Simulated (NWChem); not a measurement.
Molecule: AlH4SCl; SMILES of its parts S.[AlH2][Cl]

```xyz
7

Al    -1.0797    -0.2893     0.0000
H     -1.7927    -0.0481     1.4095
H     -1.7927    -0.0481    -1.4095
Cl     0.5614    -1.6888     0.0000
S      0.3551     1.8578     0.0000
H      1.1978     1.4213     0.9802
H      1.1978     1.4213    -0.9802
```
Atoms are numbered in this order, from 1.

Computed with NWChem. Structure relaxed at the PBE-D3(BJ)/def2-SVP level.

Q: Taking B3LYP/aug-cc-pVTZ as the yardstick, which of these has the fewest basis functions while keeping “highest occupied level (eV)” within 0.05 eV of it: B3LYP/cc-pVTZ; B3LYP/cc-pVDZ; B3LYP/aug-cc-pVDZ?

A: B3LYP/aug-cc-pVDZ.
| level | basis functions | highest occupied level (eV) | relative time (rough) |
|---|---|---|---|
| B3LYP/cc-pVDZ | 74 | -7.60 | 1 |
| B3LYP/aug-cc-pVDZ | 117 | -7.76 | 2 |
| B3LYP/cc-pVTZ | 158 | -7.74 | 3 |
| B3LYP/aug-cc-pVTZ | 242 | -7.78 | 4 |

The yardstick is one finite set, not the basis-set limit.
